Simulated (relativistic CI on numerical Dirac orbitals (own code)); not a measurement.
Computed by Dirac-Coulomb-Breit CI, separate exchange-only KLI orbitals for each configuration, model QED, unscaled Slater integrals (own radial code, finite nucleus).

The strongest absorption lines from the ground level of an ion, among the configurations computed and to levels below about 25800 eV (vacuum wavelength in Å, gf): 0.5438 (0.23), 0.6871 (0.18), 0.6872 (0.21), 0.6961 (1), 0.7271 (0.11), 0.7300 (0.38), 3.1827 (0.49), 3.1831 (0.26).

Question: Which ion is it?
A. Ac86+
B. Ac84+
C. Lr98+
D. Pb77+

Answer: B. Ac84+ has 5 electrons and the ground level 2s2.2p 2P°_1/2; the strongest line goes to 2s2.3d 2D_3/2. The pattern of lines fixes the number of electrons, and along that sequence the line energies rise steadily with the charge (about as its square where n changes within one kind of shell, about linearly where n is kept but much faster in heavy ions where fine structure, which grows about as Z⁴, sets the gap, and irregularly where shells cross), which fixes Z. Configurations outside the model, such as inner-shell arrays, can give stronger lines. At this charge energies of transitions that change n are usually good to better than 1 %, and those within a shell (Δn = 0) to a few per cent.

LS names give the leading component of a level, which can be under half, so a name can repeat, a term be missing and a line seem to break the LS rules.

The run behind this needed 0.37 s (wall time) on one thread (processor not recorded).
